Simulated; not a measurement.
Cn0.5+, configuration [Hg] 5f14 6p(up 3, down 2.5) 6d10 7s2 (fractional occupations, a model configuration). Calculated with a radial shooting solver on a logarithmic mesh with Libxc functionals: non-relativistic Kohn-Sham, r2SCAN, spin-polarised, spherical densities, point nucleus; meta-GGA in the generalised Kohn-Sham scheme; relativity is left out, which matters for an element this heavy.

Radial electron density D(r) = 4 pi r^2 rho(r):

```
   r/bohr * D(r) (the largest magnitude, 220, reaches the edge; | marks zero)
 0.002579 |           *
 0.003027 |              *
 0.003552 |                 *
 0.004168 |                     *
 0.004892 |                         *
 0.005695 |                            *
 0.006683 |                                *
 0.007842 |                                  *
 0.009203 |                                   *
   0.0108 |                                    *
  0.01267 |                                   *
  0.01487 |                                  *
  0.01745 |                                 *
  0.02048 |                                   *
  0.02404 |                                      *
  0.02821 |                                            *
  0.03284 |                                                 *
  0.03853 |                                                     *
  0.04522 |                                                     *
  0.05307 |                                                  *
  0.06227 |                                               *
  0.07308 |                                                *
  0.08576 |                                                   *
   0.1006 |                                                      *
   0.1181 |                                                    *
   0.1386 |                                             *
   0.1613 |                                        *
   0.1893 |                                        *
   0.2222 |                                           *
   0.2607 |                                       *
    0.306 |                            *
   0.3591 |                   *
   0.4214 |                *
   0.4945 |                  *
   0.5803 |                  *
    0.681 |             *
   0.7991 |        *
   0.9303 |      *
    1.092 |    *
    1.281 |    *
    1.503 |  *
    1.764 | *
     2.07 |*
     2.43 |*
    2.851 *
    3.346 *
    3.927 *
    4.571 *
    5.364 *
    6.295 *
    7.387 *
    8.669 *
    10.17 *
```

D(r) has 5 maxima, at r = 0.0102, 0.0417, 0.102, 0.224, 0.523 bohr, and minima at 0.0168, 0.0664, 0.171, 0.408 bohr, inside which lie 1.87, 11.39, 31.70, 61.94 electrons.

Run time: the run behind this needed 0.37 s (wall time) on one thread (processor not recorded).
